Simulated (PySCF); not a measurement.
PySCF job for Al(F)(OH)2(OH2) (AlFH4O3), SMILES O.[OH][Al]([OH])[F] (of its parts, which are bonded in the computed structure), neutral, multiplicity 1, B3LYP/pcSseg-1. Coordinates come from a B3LYP-D3(BJ)/def2-SVP optimisation. The structure was generated by enumeration; whether it is a known compound was not checked. The values are those of a single conformer.

```python
import numpy as np
from pyscf import gto, scf, dft
from pyscf.prop.nmr import rks as nmr

mol = gto.M(
    atom='''
    Al    0.19624860   -0.12422362   -0.12830889
    F     1.28340188    1.11976777    0.19956008
    O     0.67026616   -1.72652174    0.21909288
    H     1.45231097   -1.94873128    0.73037309
    O    -0.95711958    0.12943088   -1.38963929
    H    -0.99531411   -0.35740450   -2.21569690
    O    -1.18664886    0.55955689    1.10895838
    H    -1.86592495    0.71156210    0.41985428
    H    -0.90490232    1.43184255    1.43014865
    ''',
    basis='pcSseg-1',
    charge=0,
    spin=0,
    max_memory=1600,
    verbose=3,
)
mf = dft.RKS(mol, xc='b3lyp')
mf.grids.level = 3
mf.conv_tol = 1e-10
mf.max_cycle = 100
mf.kernel()
n = nmr.NMR(mf)
n.verbose = 2
n.max_cycle_cphf = 60
sigma = n.kernel()
print('atom   isotropic/ppm   span/ppm')
for i, s in enumerate(sigma):
    w = np.linalg.eigvalsh((s + s.T) / 2)
    print(f'{mol.atom_symbol(i):2s}{i + 1:3d} {w.mean():14.3f} {w[2] - w[0]:11.3f}')
```

Output:

```
converged SCF energy = -570.569821043262
atom   isotropic/ppm   span/ppm
Al  1        493.981     123.160
F   2        375.121     125.742
O   3        326.712      48.070
H   4         30.454      22.498
O   5        330.404      71.319
H   6         30.686      23.602
O   7        287.659      69.282
H   8         26.779      21.265
H   9         28.316      19.369
```

The calculation finished and met its thresholds.
